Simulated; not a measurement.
Single points on trans-Cr(acnac)2 (C₁₀H₁₆CrN₂O₂).

```yaml
crystal:
  periodic: [false, false, false]
  atoms:
    - {symbol: C, position_ang: [2.758518, 1.032353, -0.012411]}
    - {symbol: C, position_ang: [4.228042, 0.676985, -0.021053]}
    - {symbol: C, position_ang: [2.360697, 2.380000, -0.005872]}
    - {symbol: C, position_ang: [1.009466, 2.830160, 0.002839]}
    - {symbol: C, position_ang: [0.741893, 4.320299, 0.008287]}
    - {symbol: C, position_ang: [-2.758736, -1.032507, 0.009014]}
    - {symbol: C, position_ang: [-4.228387, -0.677509, 0.016806]}
    - {symbol: C, position_ang: [-2.360629, -2.380081, 0.002764]}
    - {symbol: C, position_ang: [-1.009287, -2.829954, -0.004329]}
    - {symbol: C, position_ang: [-0.741394, -4.320032, -0.002349]}
    - {symbol: Cr, position_ang: [-0.000234, 0.000203, -0.001093]}
    - {symbol: N, position_ang: [-0.021833, 1.994449, 0.005490]}
    - {symbol: N, position_ang: [0.021759, -1.993962, -0.006773]}
    - {symbol: O, position_ang: [1.955149, 0.019189, -0.011428]}
    - {symbol: O, position_ang: [-1.955612, -0.019123, 0.008916]}
    - {symbol: H, position_ang: [4.885990, 1.565498, -0.025259]}
    - {symbol: H, position_ang: [4.464275, 0.054203, 0.866945]}
    - {symbol: H, position_ang: [4.453453, 0.053368, -0.911220]}
    - {symbol: H, position_ang: [3.149136, 3.144420, -0.007580]}
    - {symbol: H, position_ang: [1.674102, 4.914514, 0.012372]}
    - {symbol: H, position_ang: [0.145075, 4.603248, 0.900867]}
    - {symbol: H, position_ang: [0.148879, 4.610227, -0.884652]}
    - {symbol: H, position_ang: [-0.938039, 2.461946, 0.011780]}
    - {symbol: H, position_ang: [-4.886113, -1.566193, 0.015224]}
    - {symbol: H, position_ang: [-4.455499, -0.058898, 0.910071]}
    - {symbol: H, position_ang: [-4.463242, -0.049876, -0.868103]}
    - {symbol: H, position_ang: [-3.148919, -3.144661, 0.003508]}
    - {symbol: H, position_ang: [-1.672618, -4.914297, -0.045065]}
    - {symbol: H, position_ang: [-0.186197, -4.611448, 0.914288]}
    - {symbol: H, position_ang: [-0.107849, -4.601461, -0.869546]}
    - {symbol: H, position_ang: [0.938154, -2.461089, -0.012429]}
basis:
  gaussian: {orbitals: def2-TZVP, fitting: {mean_field: def2-universal-jkfit}, initial_orbitals: start.molden}
magnetization: {spin_polarized: true, initial_magnetization: 4}
hamiltonian: {xc: r2scan, dispersion: d4}
scf: {omitted_lower_state_checks: [starts]}
output: {orbitals: {seedname: orbitals}}
```

The file start.molden holds the orbitals of an earlier run on this structure, at another level or in another basis.

```sh
$ dft run in.yaml --threads 2 --pin off --events-out ev --progress --plain --max-ram 32768MiB --backend cuda --devices 0, --max-vram 18GiB
```

It prints (some lines left out):

```
Functional definition: r2SCAN
1610 factors; integrals over basis functions are off by at most 8.7e-1 eV
mean field evaluation 1: about -46127.2731 eV, gradient 6.2e0 eV
mean field evaluation 2: about -46127.4461 eV, gradient 2.2e-1 eV
mean field evaluation 4: about -46127.4749 eV, gradient 7.0e-3 eV
mean field -46127.47485885 eV, -1695.1534347373 hartree, gradient 3.5e-5 eV, S^2 6.024038; 0 other end points of the search recorded, 0 dependent functions left out
reference -46127.47488819 eV, -1695.1534358155 hartree; 67, 63 occupied and 508, 512 virtual orbitals, 1610 factors
Total energy: -46127.75174356 eV, -1695.1636100627 hartree
Checks for a lower state left out: starts
```

Hardware: 2 threads of AMD EPYC 7R13 on a shared host and a share (18 GiB) of an NVIDIA H100 80GB HBM3. Wall time 6.5 s, peak host memory 1.3 GiB.

The first input with `gaussian: {orbitals: def2-SVP, initial_orbitals: start.molden}`, `hamiltonian: {xc: pbe, dispersion: d4}` (abridged; 5.5 s):

```
Functional definition: PBE
mean field -46086.23484427 eV, -1693.6378921549 hartree, gradient 2.1e-5 eV, S^2 6.018570
Total energy: -46087.21474783 eV, -1693.6739029465 hartree
Checks for a lower state left out: starts
```

The first input with `gaussian: {orbitals: def2-TZVP, initial_orbitals: start.molden}`, `correlation: {method: mp2}` and without the key `hamiltonian` (abridged; 8 s):

```
Functional definition: HF
mean field -45996.69474653 eV, -1690.3473542556 hartree, gradient 3.9e-6 eV, S^2 6.020045
19 core orbitals not correlated: weight in the atoms' cores, before any rotation towards them, 1.000 or more for the frozen orbitals, at most 0.000 for the correlated occupied ones
second order -76.99602691 eV of doubles, -0.00000000 eV of singles
Total energy: -46073.69077344 eV, -1693.1769060546 hartree
Checks for a lower state left out: starts
```

As the first input, with `hamiltonian: {xc: pbe, dispersion: d4}`, `output: {forces: true, orbitals: {seedname: orbitals}}` (abridged; 5.5 s):

```
Functional definition: PBE
mean field -46109.63706895 eV, -1694.4979080493 hartree, gradient 2.5e-5 eV, S^2 6.018522
Total energy: -46110.61697768 eV, -1694.5339190310 hartree
Atom 0 force     0.039477     0.326761     0.001025 eV/Å
Atom 1 force     0.164353    -0.111072    -0.001072 eV/Å
Atom 2 force    -0.012621    -0.046168    -0.000023 eV/Å
Atom 3 force     0.097327    -0.051786    -0.001850 eV/Å
Atom 4 force    -0.073940     0.191448     0.000781 eV/Å
Atom 5 force    -0.039809    -0.326786    -0.001023 eV/Å
Atom 6 force    -0.163703     0.111036     0.001997 eV/Å
Atom 7 force     0.012283     0.046852    -0.001473 eV/Å
Atom 8 force    -0.097136     0.051729     0.007999 eV/Å
Atom 9 force     0.073512    -0.191527     0.000256 eV/Å
Atom 10 force     0.000178     0.000379     0.000824 eV/Å
Atom 11 force    -0.008897     0.231099     0.000811 eV/Å
Atom 12 force     0.009117    -0.231181    -0.004265 eV/Å
Atom 13 force     0.096673     0.002868    -0.000256 eV/Å
Atom 14 force    -0.096897    -0.003287     0.000191 eV/Å
Atom 15 force    -0.199241    -0.217514     0.001343 eV/Å
Atom 16 force    -0.063765     0.178571    -0.216651 eV/Å
Atom 17 force    -0.060377     0.179137     0.217078 eV/Å
Atom 18 force    -0.222100    -0.225414     0.000574 eV/Å
Atom 19 force    -0.231878    -0.177710    -0.001055 eV/Å
Atom 20 force     0.164100    -0.083708    -0.223581 eV/Å
Atom 21 force     0.163328    -0.085808     0.223454 eV/Å
Atom 22 force     0.216297    -0.036732    -0.000972 eV/Å
Atom 23 force     0.199149     0.217531     0.000406 eV/Å
Atom 24 force     0.060622    -0.177590    -0.218243 eV/Å
Atom 25 force     0.063778    -0.180124     0.215737 eV/Å
Atom 26 force     0.222102     0.225439    -0.000054 eV/Å
Atom 27 force     0.231682     0.177713     0.009973 eV/Å
Atom 28 force    -0.154505     0.087408    -0.229949 eV/Å
Atom 29 force    -0.172580     0.082206     0.216822 eV/Å
Atom 30 force    -0.216527     0.036231     0.001198 eV/Å
Dipole moment:     0.000159    -0.000062     0.002005 e Å
Checks for a lower state left out: starts
```

As the first input, with `gaussian: {orbitals: def2-SVP, initial_orbitals: start.molden}`, `hamiltonian: {xc: pbe0, dispersion: d4}` (abridged; 6.5 s):

```
Functional definition: PBE0
mean field -46088.09689022 eV, -1693.7063210814 hartree, gradient 6.1e-5 eV, S^2 6.017928
Total energy: -46088.93811460 eV, -1693.7372355072 hartree
Checks for a lower state left out: starts
```

Geometry: PBE-D4/def2-SVP.

Correlated methods freeze 19 core orbitals; core or outer-core shells of Cr are correlated, in sets that lack core-valence functions. Single mean-field runs in def2-TZVP are fitted with def2-universal-jkfit.
